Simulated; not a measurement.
A nudged elastic band was laid between two geometries of AlH4NO2 + H2 (10 atoms, charge 0, multiplicity 1).

Method: RKS CAM-B3LYP-D4/def2-SVP.

```yaml
movable_images: 5
climbing_image: yes
spring: 5.0 eV/Å²
optimiser: quadratic models (default)
start_path: through a guess of the saddle point
force_threshold: 0.05 eV/Å
iteration_limit: 60
end_points: relaxed
```

Initial state:

```xyz
10
Properties=species:S:1:pos:R:3
Al 0.046 -0.386 0.328
N -0.043 -0.349 2.089
H -0.882 -0.390 2.656
H 0.779 -0.311 2.682
O 1.589 -0.319 -0.366
H 1.769 -0.364 -1.306
O -1.300 -0.543 -0.689
H -2.223 -0.668 -0.465
H -0.192 2.542 0.479
H -0.168 2.111 1.111
```

Final state:

```xyz
10
Properties=species:S:1:pos:R:3
Al -0.112 0.422 0.011
N -0.008 0.299 2.018
H -0.795 -0.293 2.292
H 0.867 -0.190 2.216
O 1.419 -0.355 -0.214
H 1.896 -0.432 -1.042
O -1.549 -0.542 -0.062
H -2.076 -0.712 -0.844
H -0.230 1.957 -0.401
H -0.038 1.170 2.547
```

Problem. What changes between the two ends?

Solution. Bonds broken: H9–H10. Bonds formed: Al1–H9, N2–H10. AlH4NO2 + H2 becomes AlH6NO2.

Problem. What energy profile does the band end with?

Solution. The run converged. The highest image is number 3 of 0 to 6, 0.69 eV above the first end and 1.46 eV above the last; the last end lies 0.77 eV below the first. A vibrational analysis at the climbing image gives one clearly imaginary mode, 1222i cm⁻¹: a first-order saddle point. The orbitals stay closed-shell, which can raise the energy where a bond breaks towards radicals; this wasn't checked here.

```csv
image,path coordinate (Å),energy (eV),H9–H10 (Å),Al1–H9 (Å),N2–H10 (Å)
0,0.00,0.00,0.77,2.94,2.65
1,0.70,0.03,0.77,2.44,2.54
2,1.40,0.11,0.78,2.27,2.15
3,2.10,0.69,1.01,1.82,1.41
4,2.80,-0.40,1.84,1.62,1.03
5,3.50,-0.72,2.60,1.60,1.02
6,4.20,-0.77,3.06,1.59,1.02
```

Problem. What is the geometry of the highest image?

Solution. 
```xyz
10
Properties=species:S:1:pos:R:3
Al -0.085 0.061 0.245
N -0.036 0.164 2.117
H -0.858 -0.040 2.684
H 0.811 -0.064 2.636
O 1.413 -0.443 -0.385
H 1.717 -0.390 -1.292
O -1.613 -0.272 -0.420
H -1.844 -0.952 -1.054
H -0.077 1.854 0.542
H -0.052 1.406 1.448
```

Problem. What are the harmonic wavenumbers there?

Solution. 1222i, 76, 179, 234, 243, 296, 325, 501, 522, 536, 644, 669, 706, 835, 940, 951, 1484, 1503, 1826, 1855, 3544, 3642, 3983, 3989 cm⁻¹.

The run took 2.7 min on 4 threads of Intel(R) Xeon(R) Platinum 8259CL CPU @ 2.50GHz (Skylake/Cascade Lake), on a shared host, peak memory 0.23 GiB.
